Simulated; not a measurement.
Reaction (ligand exchange at the Si–O bond): `CO[SiH](C)C` + `BO` → `BO[SiH](C)C` + CH₃OH

Calculated with an electronic-structure code (gas phase, PBE0-D4/def2-TZVP geometries, no zero-point term in ΔE). CCSD(T)/CBS adds triple-zeta CCSD(T) − MP2 to the extrapolated MP2 energy (def2 sets, frozen cores). This one scheme is used for every species. Functionals use def2-TZVPP. One conformer a species, not always the lowest.

`CO[SiH](C)C`:

Cartesian coordinates in Å:
```
C 2.115 -0.777 -0.484
O 1.287 0.146 0.175
Si -0.292 0.390 -0.235
C -0.885 1.814 0.801
C -1.311 -1.149 0.047
H 2.096 -0.635 -1.572
H 3.141 -0.633 -0.138
H 1.822 -1.811 -0.266
H -0.357 0.732 -1.690
H -0.828 1.568 1.864
H -1.923 2.060 0.564
H -0.276 2.703 0.624
H -1.290 -1.448 1.098
H -2.353 -0.973 -0.234
H -0.947 -1.987 -0.553
```

`BO`:

Z-matrix (Å, degrees):
```
B
O 1 1.348
H 1 1.196 2 116.8
H 1 1.202 2 120.7 3 -180.0
H 2 0.961 1 113.5 3 180.0
```

`BO[SiH](C)C`:

```xyz
14

B     0.879   -0.666    2.126
O     1.152   -0.479    0.827
Si    0.413    0.347   -0.420
C    -1.156    1.170    0.148
C     0.108   -0.877   -1.784
H     1.633   -1.339    2.774
H    -0.100   -0.171    2.625
H     1.396    1.373   -0.861
H    -1.599    1.729   -0.681
H    -0.968    1.872    0.964
H    -1.890    0.439    0.493
H    -0.610   -1.641   -1.473
H    -0.294   -0.377   -2.669
H     1.035   -1.378   -2.070
```

CH₃OH:

Cartesian coordinates in Å:
```
C 0.062 -0.348 -0.047
O 0.037 0.884 0.636
H 0.490 -1.083 0.635
H 0.688 -0.314 -0.947
H -0.941 -0.689 -0.330
H -0.335 1.549 0.053
```

| level | ΔE (eV) |
| --- | --- |
| ωB97X-V | 0.06 |
| MP2/def2-TZVPP | 0.07 |

**Question.** What does CCSD(T)/CBS give? (Best estimate.)

**Answer.** The program gave: +0.04 eV. The listed levels differ from it by 0.02, 0.03 eV.

Largest T1 diagnostic among the species: 0.014.

In def2-TZVPP, CCSD(T) changes the Hartree–Fock value by +0.05 eV (the triples alone add +0.01 eV) and MP2 changes it by +0.06 eV.

CCSD(T)/CBS has its own doubt, a few kJ/mol and more with outer-core shells, so smaller differences from it don't rank the levels.

Wall times of runs on species here (5 to 15 atoms): PBE0-D4/def2-TZVPP single point (4 runs), 0.65 to 4.2 s each; wB97X-V/def2-TZVPP single point (4 runs), 2.3 to 10 s each; PBE0-D4/def2-TZVP relaxation (4 runs), 3.9 to 32 s each; PBE0-D4/def2-TZVP vibrational analysis (3 runs), 13 s to 3.8 min each; CCSD(T)/def2-TZVPP single point (4 runs), 2.5 s to 10 min each. They ran on 2 to 4 threads of Arm Neoverse V1 (where recorded). Some hosts were shared, so the times are rough. The program was a development build.
